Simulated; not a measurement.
Exchange energies: the exact (Fock) value of the Kohn-Sham orbitals and density-functional approximations, in hartree. Species: Lr30+ [Xe] 4f14 5d5; C5+ 1s1; No [Rn] 5f14 7s2; Tc2+ [Kr] 4d5; H 1s1. All-electron calculation, non-relativistic Kohn-Sham, LDA (Slater exchange, Perdew-Wang correlation), spin-polarised, spherical densities, point nucleus. Program: a radial shooting solver on a logarithmic mesh with Libxc functionals. Every spin shell is full or empty, so the densities are truly spherical. Functionals are evaluated on that one density, not self-consistently.

functional     Lr30+       C5+        No      Tc2+          H
exact       -485.187  -1.85827  -511.608  -123.965  -0.298390
LDA          -467.51   -1.5944   -494.47   -117.54   -0.25642
B88          -485.18   -1.8430   -512.12   -124.00   -0.29679
PBE          -483.24   -1.8204   -510.16   -123.42   -0.29324
RPBE         -483.83   -1.8516   -510.65   -123.69   -0.29831
PW91         -485.03   -1.8259   -512.04   -123.95   -0.29414
PW86         -482.75   -1.8528   -509.45   -123.82   -0.29859
SOGGA        -476.62   -1.7372   -503.51   -120.97   -0.27966
revTPSS      -480.59   -1.8587   -507.30   -122.86   -0.29885
SCAN         -485.03   -1.8588   -511.74   -124.22   -0.29895
r2SCAN       -483.87   -1.8588   -510.56   -123.88   -0.29895
Tao-Mo       -480.89   -1.8590   -507.61   -123.01   -0.29915
MVS          -485.15   -1.8589   -511.88   -124.03   -0.29900

Timing: 5 timed runs behind this took 0.04 to 0.33 s of wall time each (median 0.17 s), on one thread (processor not recorded).
